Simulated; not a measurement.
All-electron atom: Db I in [Rn] 5f12 6d3 7s2 7p2 (not the ground configuration). Calculated with a radial shooting solver on a logarithmic mesh with Libxc functionals: scalar-relativistic Kohn-Sham, PBE, spin-polarised, spherical densities, finite nucleus; open shells are filled with parallel spins first (spin-orbit coupling, left out, can overturn this in heavy ions); Fermi nuclear charge, rms radius 5.96 fm (estimated from 0.836 A^(1/3) + 0.57 fm).

X-ray form factor f0, the Fourier transform of the density (f0(0) = 105):

| sin(theta)/lambda (1/angstrom) | f0 (electrons) |
|---|---|
| 0.05 | 103.209 |
| 0.1 | 99.021 |
| 0.15 | 94.143 |
| 0.2 | 89.273 |
| 0.25 | 84.535 |
| 0.3 | 79.953 |
| 0.4 | 71.427 |
| 0.5 | 64.032 |
| 0.6 | 57.829 |
| 0.8 | 48.301 |
| 1 | 41.384 |
| 1.25 | 34.968 |
| 1.5 | 29.958 |
| 2 | 22.143 |

Run time: the calculation behind this took 0.27 s on one thread (processor not recorded).
